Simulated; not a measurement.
Reactions of GeH$_{6}$OSSi (`O[SiH2][S][GeH3]`).

Isolated molecules relaxed with PBE0-D4/def2-TZVP; ΔE leaves out vibrations. CBS: MP2 limit from def2 TZ/QZ plus the TZ coupled-cluster correction, frozen cores. This one scheme is used for every species, atoms too. DFT in def2-TZVPP. No spin–orbit coupling; open shells (•) take unrestricted orbitals. Spin–orbit coupling would lower the free atoms: a little for O, S, Si; clearly for Ge. Bonds to Ge are less sure, by a few kJ/mol each and by 10 to 20 or more in all where they break to atoms, as the def2 sets lack core-valence functions. Scalar relativity is left out up to krypton. Each species was taken in one conformer, which may not be the lowest.

```csv
reaction,B2PLYP (kcal/mol),ωB97X-V (kcal/mol),HF/CBS(def2) (kcal/mol),ωB97M-V (kcal/mol),CCSD(T)/CBS(def2) (kcal/mol)
`O[SiH2][S][GeH3]` → `O[SiH2]S` + `[GeH2]`,49.1,52.8,44.8,49.6,52.0
`O[SiH2][S][GeH3]` → `[SiH3][O][GeH2][SH]`,4.7,5.3,1.3,6.3,6.2
`O[SiH2][S][GeH3]` + `C=C[SiH](O)O` → `C=C[SiH](O)O[SiH2]O` + `[SH][GeH3]`,-14.1,-13.8,-18.6,-13.7,-13.3
`O[SiH2][S][GeH3]` + `CCN` → `CC[NH][GeH3]` + `O[SiH2]S`,10.9,11.2,10.7,11.7,11.3
`O[SiH2][S][GeH3]` + `NC=O` → `O=CN[SiH2]O` + `[SH][GeH3]`,-0.8,-0.5,-2.8,-0.5,-0.5
`O[SiH2][S][GeH3]` + `OCO` → `OCO[SiH2]O` + `[SH][GeH3]`,-10.1,-9.4,-13.0,-9.3,-8.6
`O[SiH2][S][GeH3]` → `[OH]`• + `[SiH2][S][GeH3]`•,125.5,127.8,95.7,129.2,129.9
`O[SiH2][S][GeH3]` → Ge• + 6 H• + O• + S• + Si•,729.1,747.9,538.1,742.3,746.6
`O[SiH2][S][GeH3]` + SiH₄ → `[SiH3][SiH2][S][GeH3]` + H₂O,25.0,23.2,29.4,24.4,22.1
`O[SiH2][S][GeH3]` + `CCN` → `NC[CH2][GeH3]` + `O[SiH2]S`,15.8,15.7,17.2,15.8,15.2
```

Largest T1 diagnostic: 0.016, for `NC=O`.

Wall-clock times of runs on species here (2 to 15 atoms): PBE0-D4/def2-TZVPP single point (19 runs), 0.2 to 6.5 s each on 2 to 4 threads, plus one NVIDIA H100 GPU for one of the runs; PBE0-D4/def2-TZVP vibrational analysis (11 runs), 0.8 s to 2.1 min each on 2 to 4 threads, plus one NVIDIA H100 GPU for one of the runs. They ran on various AMD EPYC and Arm Neoverse processors (where recorded). Some hosts and some GPUs were shared, and the program was a development build.
